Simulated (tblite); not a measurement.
Species: C7H14GeO.
Atom-mapped SMILES: `[GeH3:1][CH2:2][C@@H:3]1[CH2:4][CH:5]=[CH:6][CH2:7][CH2:8][O:9]1` (hydrogens: H10, H11, H12 on Ge1; H13, H14 on C2; H15 on C3; H16, H17 on C4; H18 on C5; H19 on C6; H20, H21 on C7; H22, H23 on C8)

Computed with GFN2-xTB (tblite), gas phase: L-BFGS steps from a force-field or distance-geometry start until the largest atomic force falls under 0.01 eV/Å.

Step 9: E = -764.3497 eV
```
atom  x, y, z in Å  |  force x, y, z in eV/Å
Ge1     3.0360    0.9710    0.5859    0.047   0.078   0.039
C2      2.0249   -0.5116   -0.2008   -0.034   0.088   0.032
C3      0.5376   -0.3184    0.0453   -0.044  -0.114   0.048
C4     -0.2715   -1.4981   -0.5212   -0.068   0.059  -0.035
C5     -1.6503   -1.5855    0.0649   -0.055  -0.008  -0.015
C6     -2.5440   -0.6102    0.0022    0.017   0.003  -0.017
C7     -2.2860    0.7100   -0.6677    0.079  -0.064  -0.023
C8     -1.0573    1.4341   -0.0899   -0.061  -0.079   0.010
O9      0.1851    0.9300   -0.5227   -0.017  -0.099   0.127
H10     2.7130    2.2946    0.0042   -0.007   0.078  -0.029
H11     2.8064    1.0290    2.0639   -0.047   0.028   0.006
H12     4.5027    0.7310    0.4089    0.036   0.015  -0.026
H13     2.3450   -1.4511    0.2419    0.046  -0.111   0.024
H14     2.2252   -0.5592   -1.2694   -0.084  -0.030  -0.060
H15     0.3518   -0.2682    1.1368    0.056  -0.036  -0.071
H16     0.2727   -2.4181   -0.3079    0.000  -0.019  -0.019
H17    -0.3284   -1.3809   -1.6094   -0.011   0.024   0.055
H18    -1.8987   -2.5076    0.5725   -0.001   0.005  -0.017
H19    -3.5179   -0.7422    0.4554    0.044   0.010  -0.029
H20    -2.1159    0.5569   -1.7387    0.005  -0.009   0.027
H21    -3.1587    1.3544   -0.5530    0.057   0.028   0.007
H22    -1.1099    1.3924    1.0113    0.020   0.106  -0.063
H23    -1.0666    2.4748   -0.4196    0.022   0.048   0.029
```

Step 10: E = -764.3537 eV
```
atom  x, y, z in Å  |  force x, y, z in eV/Å
Ge1     3.0304    0.9754    0.5814    0.088   0.028   0.066
C2      2.0232   -0.5172   -0.2029   -0.034   0.125   0.065
C3      0.5364   -0.3245    0.0503   -0.037  -0.051   0.033
C4     -0.2752   -1.4975   -0.5222   -0.014   0.045  -0.012
C5     -1.6515   -1.5861    0.0661   -0.056  -0.023  -0.044
C6     -2.5435   -0.6102    0.0027    0.003   0.002  -0.024
C7     -2.2823    0.7080   -0.6684    0.065  -0.030  -0.012
C8     -1.0565    1.4334   -0.0891   -0.014  -0.073   0.004
O9      0.1875    0.9266   -0.5139    0.008  -0.067   0.102
H10     2.7177    2.3052    0.0053   -0.022   0.051  -0.035
H11     2.8067    1.0342    2.0636   -0.055   0.023  -0.037
H12     4.5018    0.7364    0.4102   -0.008   0.017  -0.031
H13     2.3460   -1.4570    0.2402    0.052  -0.062   0.000
H14     2.2175   -0.5615   -1.2739   -0.083  -0.038  -0.014
H15     0.3501   -0.2758    1.1424    0.073  -0.051  -0.090
H16     0.2718   -2.4145   -0.3091   -0.003  -0.078  -0.030
H17    -0.3290   -1.3772   -1.6102   -0.024   0.025   0.059
H18    -1.8989   -2.5092    0.5707   -0.012  -0.009   0.001
H19    -3.5182   -0.7411    0.4527    0.025   0.012  -0.012
H20    -2.1141    0.5552   -1.7395    0.010  -0.010   0.028
H21    -3.1519    1.3547   -0.5508    0.019   0.037  -0.008
H22    -1.1126    1.3962    1.0118    0.012   0.109  -0.053
H23    -1.0600    2.4734   -0.4244    0.006   0.021   0.043
```

Step 11: E = -764.3567 eV
```
atom  x, y, z in Å  |  force x, y, z in eV/Å
Ge1     3.0279    0.9796    0.5792    0.082  -0.004   0.052
C2      2.0218   -0.5200   -0.2034   -0.013   0.092   0.067
C3      0.5350   -0.3300    0.0543   -0.005   0.006   0.016
C4     -0.2783   -1.4970   -0.5229    0.030  -0.003   0.013
C5     -1.6532   -1.5871    0.0661   -0.036  -0.035  -0.056
C6     -2.5431   -0.6101    0.0025   -0.009  -0.004  -0.026
C7     -2.2790    0.7061   -0.6690    0.028   0.011   0.000
C8     -1.0560    1.4321   -0.0887    0.034  -0.034   0.002
O9      0.1892    0.9231   -0.5054    0.030  -0.015   0.046
H10     2.7208    2.3139    0.0055   -0.027   0.017  -0.031
H11     2.8058    1.0386    2.0627   -0.059   0.021  -0.050
H12     4.5011    0.7407    0.4105   -0.025   0.017  -0.032
H13     2.3475   -1.4619    0.2386    0.045   0.011  -0.026
H14     2.2100   -0.5638   -1.2770   -0.076  -0.032   0.040
H15     0.3502   -0.2824    1.1452    0.067  -0.065  -0.046
H16     0.2709   -2.4129   -0.3107   -0.015  -0.103  -0.039
H17    -0.3299   -1.3738   -1.6097   -0.032   0.028   0.039
H18    -1.8993   -2.5105    0.5694   -0.024  -0.022   0.012
H19    -3.5180   -0.7401    0.4504   -0.003   0.013   0.004
H20    -2.1125    0.5537   -1.7398    0.018  -0.013   0.011
H21    -3.1461    1.3554   -0.5493   -0.003   0.034  -0.020
H22    -1.1144    1.4012    1.0113   -0.004   0.097  -0.017
H23    -1.0550    2.4723   -0.4270   -0.003  -0.015   0.043
```

**Question.** Estimate the geometry and energy of step 12. (The exact step hangs on the optimiser's Hessian estimate; all steps are aligned on step 11, rigid shifts and turns removed.)

**Answer.** E = -764.3590 eV, largest force 0.115 eV/Å
```
atom  x, y, z in Å  |  force x, y, z in eV/Å
Ge1     3.0274    0.9830    0.5785    0.043  -0.013   0.013
C2      2.0208   -0.5206   -0.2026    0.016   0.032   0.047
C3      0.5340   -0.3343    0.0576    0.028   0.035   0.003
C4     -0.2802   -1.4970   -0.5230    0.050  -0.051   0.027
C5     -1.6551   -1.5885    0.0649   -0.010  -0.038  -0.048
C6     -2.5430   -0.6102    0.0019   -0.015  -0.011  -0.023
C7     -2.2761    0.7048   -0.6694   -0.008   0.036   0.008
C8     -1.0552    1.4306   -0.0884    0.060   0.012   0.005
O9      0.1910    0.9202   -0.4980    0.043   0.031  -0.007
H10     2.7226    2.3205    0.0051   -0.025  -0.019  -0.022
H11     2.8039    1.0422    2.0612   -0.059   0.021  -0.042
H12     4.5003    0.7442    0.4100   -0.019   0.013  -0.032
H13     2.3494   -1.4651    0.2369    0.034   0.073  -0.038
H14     2.2028   -0.5661   -1.2784   -0.062  -0.016   0.077
H15     0.3516   -0.2885    1.1464    0.048  -0.071   0.022
H16     0.2698   -2.4135   -0.3128   -0.028  -0.102  -0.046
H17    -0.3313   -1.3707   -1.6086   -0.033   0.029   0.011
H18    -1.9001   -2.5118    0.5686   -0.033  -0.027   0.013
H19    -3.5178   -0.7390    0.4488   -0.024   0.013   0.013
H20    -2.1109    0.5524   -1.7397    0.025  -0.013  -0.006
H21    -3.1416    1.3565   -0.5486   -0.010   0.026  -0.028
H22    -1.1158    1.4068    1.0104   -0.016   0.075   0.024
H23    -1.0513    2.4712   -0.4279   -0.006  -0.037   0.030
```

The energy changes by -0.0023 eV. The first-order estimate −F·Δx gives -0.0032 eV and the mean of the old and new forces, exact on a quadratic surface, -0.0023 eV. The step makes an angle of 61° with the force vector and moves no atom by more than 0.008 Å.

The cost below is that of the whole relaxation. Hardware: one thread, Intel Xeon at 2.70 GHz (x86_64), no GPU (shared host). Cost: 1.2 s.
